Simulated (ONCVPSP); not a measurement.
## Pseudopotential generation for francium: ONCV, PBEsol, scalar-relativistic.

Input for ONCVPSP 4.0.1:

```
# ATOM AND REFERENCE CONFIGURATION
# atsym  z   nc   nv     iexc    psfile
  Fr 87.00   13    3  -116133      upf
#
#   n    l    f
    1    0    2.00
    2    0    2.00
    2    1    6.00
    3    0    2.00
    3    1    6.00
    3    2   10.00
    4    0    2.00
    4    1    6.00
    4    2   10.00
    4    3   14.00
    5    0    2.00
    5    1    6.00
    5    2   10.00
    6    0    2.00
    6    1    6.00
    7    0    1.00
#
# PSEUDOPOTENTIAL AND OPTIMIZATION
# lmax
    2
#
#   l,   rc,      ep,       ncon, nbas, qcut
    0    2.90    0.00    4    8    4.70
    1    2.30    0.00    4    7    3.80
    2    2.45    0.35    4    6    3.40
#
# LOCAL POTENTIAL
# lloc, lpopt,  rc(5),   dvloc0
    4    5    1.90   -1.00
#
# VANDERBILT-KLEINMAN-BYLANDER PROJECTORs
# l, nproj, debl
    0    2    2.30
    1    2    3.50
    2    2    1.60
#
# MODEL CORE CHARGE
# icmod, fcfact, rcfact
    1    0.30    0.00
#
# LOG DERIVATIVE ANALYSIS
# epsh1, epsh2, depsh
   -3.00    5.00    0.02
#
# OUTPUT GRID
# rlmax, drl
    6.00    0.01
#
# TEST CONFIGURATIONS
# ncnf
    4
# nvcnf
#   n    l    f
    3
    6    0    2.00
    6    1    6.00
    7    0    0.00
#
    3
    6    0    2.00
    6    1    6.00
    7    0    0.50
#
    4
    6    0    2.00
    6    1    6.00
    7    0    0.00
    7    1    1.00
#
    3
    6    0    1.00
    6    1    6.00
    7    0    1.00
#
```

Command:

```bash
oncvpsp.x < Fr.dat > Fr.out
```

Output (shortened: citation, most of the input echo, consistency checks and plot data are left out):

```
ONCVPSP  (Optimized Norm-Conservinng Vanderbilt PSeudopotential)
scalar-relativistic version 4.0.1

test_data: must have ncon+3 <= nbas <= ncon+5, l=   2
 for nproj=2
ERROR: test_data found   1 ERROR; stopping
```

The run stopped because the input breaks a rule of the program on the basis size: nbas must lie between ncon + 3 and ncon + 5.

The run took about 0.01 s on one core of a shared server CPU.
